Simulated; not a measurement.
Consider the redistribution: `C[Si](O)(O)[SiH3]` + `CN([SiH3])[SiH2]Cl` → `C[Si](O)([SiH3])Cl` + `CN([SiH3])[SiH2]O`.

Gas-phase electronic energies from the program, PBE0-D4/def2-TZVP geometries. CCSD(T)/CBS is the MP2 limit (def2-TZVPP, def2-QZVPP) plus CCSD(T) − MP2 in def2-TZVPP, frozen cores. DFT in def2-TZVPP. B3LYP here is the variant with VWN-RPA as its local correlation; programs differ in this. Each species was taken in one conformer, which may not be the lowest.

`C[Si](O)(O)[SiH3]`:

Cartesian coordinates in Å:
```
C -1.390 0.895 -0.463
Si -0.091 -0.025 0.510
O 0.531 0.880 1.732
O -0.778 -1.355 1.216
Si 1.747 -0.609 -0.827
H -0.973 1.813 -0.885
H -1.771 0.292 -1.292
H -2.236 1.169 0.175
H -0.005 0.979 2.521
H -1.480 -1.799 0.738
H 2.774 -1.350 -0.047
H 1.290 -1.485 -1.945
H 2.381 0.595 -1.431
```

`CN([SiH3])[SiH2]Cl`:

```xyz
13

C    -0.248    1.413   -0.483
N     0.098    0.040   -0.114
Si   -0.795   -1.217   -0.908
Si    1.118   -0.199    1.233
Cl    0.174    0.190    3.030
H    -0.346    1.507   -1.569
H     0.535    2.107   -0.166
H    -1.189    1.738   -0.026
H    -0.598   -1.103   -2.379
H    -0.295   -2.522   -0.415
H    -2.256   -1.103   -0.641
H     1.556   -1.610    1.266
H     2.245    0.760    1.171
```

`C[Si](O)([SiH3])Cl`:

Z-matrix (Å, degrees):
```
C
Si 1 1.859
H 1 1.093 2 110.3
H 1 1.092 2 110.6 3 120.2
H 1 1.093 2 110.7 3 -120.2
O 2 1.642 1 112.3 3 59.5
Si 2 2.338 1 114.8 3 -62.1
Cl 2 2.077 1 106.4 3 178.8
H 6 0.959 2 118.4 1 62.6
H 7 1.488 2 110.5 1 62.4
H 7 1.485 2 110.2 1 -176.7
H 7 1.488 2 109.0 1 -56.8
```

`CN([SiH3])[SiH2]O`:

```xyz
14

C    -1.032    0.210    1.161
N    -0.203   -0.202    0.031
Si    0.545   -1.757    0.165
Si    0.131    0.922   -1.225
O     1.401    1.940   -0.965
H    -1.642    1.078    0.895
H    -0.434    0.475    2.041
H    -1.720   -0.590    1.455
H    -0.500   -2.804    0.343
H     1.326   -2.010   -1.069
H     1.446   -1.831    1.350
H     0.511    0.168   -2.437
H    -1.107    1.733   -1.391
H     1.280    2.668   -0.354
```

```json
{"level": "PBE-D4", "ΔE (kcal/mol)": "-1.0", "difference from CCSD(T)/CBS": "-0.3"}
{"level": "r2SCAN-D4", "ΔE (kcal/mol)": "-0.7", "difference from CCSD(T)/CBS": "0.0"}
{"level": "PBE0-D4", "ΔE (kcal/mol)": "-0.8", "difference from CCSD(T)/CBS": "-0.1"}
{"level": "B3LYP-D4", "ΔE (kcal/mol)": "-0.8", "difference from CCSD(T)/CBS": "-0.1"}
{"level": "ωB97X-V", "ΔE (kcal/mol)": "-0.8", "difference from CCSD(T)/CBS": "-0.1"}
{"level": "ωB97M-V", "ΔE (kcal/mol)": "-0.9", "difference from CCSD(T)/CBS": "-0.2"}
{"level": "B2PLYP", "ΔE (kcal/mol)": "-0.9", "difference from CCSD(T)/CBS": "-0.2"}
{"level": "PBE", "ΔE (kcal/mol)": "-0.9", "difference from CCSD(T)/CBS": "-0.2"}
{"level": "r2SCAN", "ΔE (kcal/mol)": "-0.7", "difference from CCSD(T)/CBS": "0.0"}
{"level": "PBE0", "ΔE (kcal/mol)": "-0.8", "difference from CCSD(T)/CBS": "-0.1"}
{"level": "B3LYP", "ΔE (kcal/mol)": "-0.8", "difference from CCSD(T)/CBS": "-0.1"}
{"level": "HF/def2-TZVPP", "ΔE (kcal/mol)": "-0.4", "difference from CCSD(T)/CBS": "0.3"}
{"level": "MP2/def2-TZVPP", "ΔE (kcal/mol)": "-1.0", "difference from CCSD(T)/CBS": "-0.3"}
{"level": "SCS-MP2/def2-TZVPP", "ΔE (kcal/mol)": "-0.9", "difference from CCSD(T)/CBS": "-0.2"}
{"level": "CCSD/def2-TZVPP", "ΔE (kcal/mol)": "-0.6", "difference from CCSD(T)/CBS": "0.1"}
{"level": "CCSD(T)/def2-TZVPP", "ΔE (kcal/mol)": "-0.7", "difference from CCSD(T)/CBS": "0.0"}
{"level": "HF/def2-QZVPP", "ΔE (kcal/mol)": "-0.4", "difference from CCSD(T)/CBS": "0.3"}
{"level": "MP2/def2-QZVPP", "ΔE (kcal/mol)": "-1.0", "difference from CCSD(T)/CBS": "-0.3"}
{"level": "SCS-MP2/def2-QZVPP", "ΔE (kcal/mol)": "-0.9", "difference from CCSD(T)/CBS": "-0.2"}
{"level": "HF/CBS(def2)", "ΔE (kcal/mol)": "-0.3", "difference from CCSD(T)/CBS": "0.4"}
{"level": "MP2/CBS(def2)", "ΔE (kcal/mol)": "-1.1", "difference from CCSD(T)/CBS": "-0.4"}
{"level": "CCSD/CBS(def2)", "ΔE (kcal/mol)": "-0.6", "difference from CCSD(T)/CBS": "0.1"}
{"level": "CCSD(T)/CBS", "ΔE (kcal/mol)": "-0.7", "difference from CCSD(T)/CBS": "0"}
```

Largest T1 diagnostic among the species: 0.012.

CCSD(T)/CBS has its own doubt, a few kJ/mol and more with outer-core shells, so smaller differences from it don't rank the levels.

Wall-clock times of runs on species here (12 to 14 atoms): PBE-D4/def2-TZVPP single point (4 runs), 1.3 to 7 s each on 2 to 4 threads, plus one NVIDIA H100 GPU for 2 of the runs; r2SCAN-D4/def2-TZVPP single point (4 runs), 2.1 to 10 s each on 2 to 4 threads, plus one NVIDIA H100 GPU for 2 of the runs; B97M-V/def2-TZVPP single point (2 runs), 4 to 13 s each on 4 threads; wB97M-V/def2-TZVPP single point (4 runs), 5.5 to 17 s each on 2 to 4 threads, plus one NVIDIA H100 GPU for 2 of the runs; CCSD(T)/def2-TZVPP single point (4 runs), 11 s to 4.4 min each on 2 to 4 threads, plus one NVIDIA H100 GPU for 2 of the runs; PBE0-D4/def2-TZVP vibrational analysis (2 runs), 87 s to 3.6 min each on 4 threads. They ran on various AMD EPYC and Arm Neoverse processors. The hosts and some GPUs were shared, so the times are rough. The program was a development build.
